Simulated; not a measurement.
A set of 12 reactions (redistribution), with CCSD(T)/CBS values in kJ/mol:

| reaction | ΔE |
| --- | --- |
| `O[SiH](P)S` + `N[SiH2]C=O` → `O=C[SiH](O)S` + `N[SiH2]P` | 1.9 |
| `[NH2][GaH][SiH2][SiH3]` + `O[SiH2][BH][GeH3]` → `[NH2][GaH][SiH2]O` + `[SiH3][SiH2][BH][GeH3]` | 7.3 |
| `BC[SiH2]BO` + `[SH][SbH2]` → `O[BH][SbH2]` + `BC[SiH2]S` | -41.1 |
| `[CH3][GeH]([F])[GeH3]` + `F[SiH2][SiH2]F` → `[CH3][GeH]([F])[SiH2]F` + `F[SiH2][GeH3]` | -0.8 |
| `Cl[Si](Cl)(Cl)I` + `[CH3][Zn][S][Si](F)(F)F` → `[CH3][Zn][S][Si](Cl)(Cl)Cl` + `F[Si](F)(F)I` | -0.6 |
| `C=N[SiH2]N1BC1` + `FCN[SiH3]` → `[SiH3]N1BC1` + `C=NC(F)N[SiH3]` | 68.8 |
| `O[SiH2][SiH](O)[SiH3]` + `CO[SiH2]N` → `O[SiH2][SiH3]` + `CO[SiH2]N[SiH2]O` | -82.0 |
| `O[SiH2]O[SiH](Cl)Cl` + `O[SiH](O)[SiH2]Cl` → `Cl[SiH2][SiH](Cl)Cl` + `O[SiH2]O[SiH](O)O` | -23.3 |
| `C/C(O)=[N]\[AlH2]` + `O[SiH](F)[SiH3]` → `O[SiH](F)[AlH2]` + `C/C(O)=N\[SiH3]` | 52.9 |
| `Cl[Si](Cl)(Cl)I` + `[SbH2][TeH]` → `Cl[Si](Cl)(Cl)[TeH]` + `[SbH2][I]` | 9.0 |
| `[NH]=[Ta]([OH])([OH])[OH]` + `[NH2][Y]([NH2])[OH]` → `[NH]=[Ta]([NH2])([OH])[OH]` + `[NH2][Y]([OH])[OH]` | -62.6 |
| `[NH2][SnH2][NH2]` + `[CH3][GeH]([OH])[F]` → `[NH2][SnH3]` + `N[CH2][GeH]([OH])[F]` | 106.5 |

Program: an electronic-structure code. Geometries: PBE0-D4/def2-TZVP. ΔE: electronic, gas phase. CCSD(T)/CBS is the MP2 limit (def2-TZVPP, def2-QZVPP) plus CCSD(T) − MP2 in def2-TZVPP, frozen cores. This one scheme is used for every species. Double bonds are as drawn, so ΔE can hold a change between cis and trans. DFT in def2-TZVPP. B3LYP here is the variant with VWN-RPA as its local correlation; programs differ in this. def2 core potentials past Kr. For Ga, Ge, I, Sb, Sn, Ta, Te, Y outer-core shells are correlated without core-valence functions, which leaves a few kJ/mol of doubt a bond. Scalar relativity is left out up to krypton. One conformer a species, not always the lowest. Close contacts that the SMILES don't draw, and that count in the energies: Cl···Zn 2.90 Å in `[CH3][Zn][S][Si](Cl)(Cl)Cl`.

Give the mean, mean absolute and largest difference (level minus CCSD(T)/CBS, kJ/mol) for: r2SCAN-D4, PBE0-D4, B3LYP-D4, ωB97X-V, ωB97M-V, PBE, PBE0, B3LYP, HF/def2-TZVPP, CCSD(T)/def2-TZVPP, HF/def2-QZVPP, MP2/def2-QZVPP, MP2/CBS(def2), CCSD/CBS(def2). (An estimate is asked.)

The calculation gave: 
```json
{"level": "r2SCAN-D4", "mean": "0.9", "mean absolute": "2.9", "largest": "7.9"}
{"level": "PBE0-D4", "mean": "0.5", "mean absolute": "3.8", "largest": "14.0"}
{"level": "B3LYP-D4", "mean": "0.8", "mean absolute": "3.1", "largest": "-10.1"}
{"level": "ωB97X-V", "mean": "-0.3", "mean absolute": "2.8", "largest": "-11.1"}
{"level": "ωB97M-V", "mean": "-0.8", "mean absolute": "2.0", "largest": "-9.5"}
{"level": "PBE", "mean": "2.1", "mean absolute": "6.5", "largest": "23.9"}
{"level": "PBE0", "mean": "1.0", "mean absolute": "4.3", "largest": "16.4"}
{"level": "B3LYP", "mean": "1.7", "mean absolute": "4.0", "largest": "-10.0"}
{"level": "HF/def2-TZVPP", "mean": "-0.5", "mean absolute": "5.1", "largest": "-10.5"}
{"level": "CCSD(T)/def2-TZVPP", "mean": "-0.6", "mean absolute": "2.0", "largest": "-5.5"}
{"level": "HF/def2-QZVPP", "mean": "-0.4", "mean absolute": "5.1", "largest": "-11.9"}
{"level": "MP2/def2-QZVPP", "mean": "-0.1", "mean absolute": "2.8", "largest": "-7.9"}
{"level": "MP2/CBS(def2)", "mean": "0.2", "mean absolute": "2.8", "largest": "7.8"}
{"level": "CCSD/CBS(def2)", "mean": "0.1", "mean absolute": "0.8", "largest": "1.5"}
```

The largest T1 diagnostic in the set is 0.019, for `[NH]=[Ta]([OH])([OH])[OH]` (customary mark 0.02).

CCSD(T)/CBS is a level of theory with its own doubt, and the functionals carry their triple-zeta basis error, so these figures describe this set and don't rank the functionals.

Wall-clock times of runs on species here (4 to 15 atoms): PBE0-D4/def2-TZVPP single point (47 runs), 0.6 to 16 s each on 2 to 4 threads, plus one NVIDIA H100 GPU for 6 of the runs; r2SCAN-D4/def2-TZVPP single point (47 runs), 0.95 to 18 s each on 2 to 4 threads, plus one NVIDIA H100 GPU for 6 of the runs; wB97X-V/def2-TZVPP single point (47 runs), 1.6 to 15 s each on 2 to 4 threads, plus one NVIDIA H100 GPU for 6 of the runs; MP2/def2-QZVPP single point (43 runs), 3.2 to 48 s each on 2 to 4 threads, plus one NVIDIA H100 GPU for 7 of the runs; PBE0-D4/def2-TZVP relaxation (47 runs), 6.5 s to 7.6 min each on 2 to 4 threads, plus one NVIDIA H100 GPU for 10 of the runs; PBE0-D4/def2-TZVP vibrational analysis (28 runs), 22 s to 5 min each on 2 to 4 threads, plus one NVIDIA H100 GPU for 2 of the runs. They ran on various AMD EPYC, Arm Neoverse and Intel Xeon processors (where recorded). Some hosts and some GPUs were shared, and the program was a development build.
